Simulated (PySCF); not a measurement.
Species: C5H7B.
InChI=1S/C5H7B/c1-4-5(2)6-3/h1,6H,2H2,3H3

Torsions of this conformer, `[CH:1]#[C:2][C:3](=[CH2:4])[BH:5][CH3:6]`: C2–C3–B5–C6 0°.

The closed-shell ground state was solved at several levels (PySCF, density fitting, gas phase, non-relativistic). The structure is a single PBE0-D3(BJ)/def2-SVP conformer in the gas phase; no vibrational or solvent corrections.

```
           level  basis functions  total energy (Eh)  HOMO (eV)  LUMO (eV)  gap (eV)  dipole (D)
    PBE0/cc-pVDZ              119          -219.2304      -7.14      -1.85      5.29        0.29
    PBE/pcSseg-1              137          -219.1677      -6.27      -2.92      3.35        0.29
LC-wPBE/pcSseg-1              137          -219.3054      -9.87       0.26     10.13        0.42
    HF/def2-SVPD              176          -217.8610      -9.43       1.71     11.14        0.59
PBE0/aug-cc-pVDZ              201          -219.2401      -7.27      -2.01      5.26        0.34
```

(1) Estimate the row for PBE0/pcSseg-0, a basis of 68 functions; the other rows only guide the guess.

(2) Over all these levels, which gives the widest orbital gap and which the narrowest?

(3) How much does the basis alone move the frontier levels among the 3 PBE0 rows (the withheld one included)?

(4) How far do the dipole and the HOMO energy spread over the levels?

## Answers

(1) Total energy -218.7510 Eh, HOMO -7.36 eV, LUMO -1.93 eV, gap 5.43 eV, dipole 0.43 D.

(2) HF/def2-SVPD (Hartree–Fock, all exact exchange) has the widest, 11.14 eV, and PBE/pcSseg-1 (GGA) the narrowest, 3.35 eV. Functional and basis both differ between the two, so the spread mixes both effects.

(3) The HOMO by 0.22 eV and the LUMO by 0.16 eV. By rising basis size (HOMO, LUMO in eV): pcSseg-0 -7.36, -1.93; cc-pVDZ -7.14, -1.85; aug-cc-pVDZ -7.27, -2.01.

(4) The dipole runs from 0.29 to 0.59 D (mean 0.39 D) and the HOMO from -9.87 to -6.27 eV.

Wall time of the runs with 13 atoms in the input: PBE0/pcSseg-0 NMR shielding, 4.5 s; PBE0/cc-pVDZ NMR shielding, 8.6 s; TDDFT HF/def2-SVPD, 16 s; PBE/pcSseg-1 NMR shielding, 17 s; LC-wPBE/pcSseg-1 NMR shielding, 19 s; TDDFT PBE0/aug-cc-pVDZ, 23 s. They ran on one thread of Arm Neoverse V1. Each time covers all that its run computed. The hosts were shared with other jobs, which can slow a run.
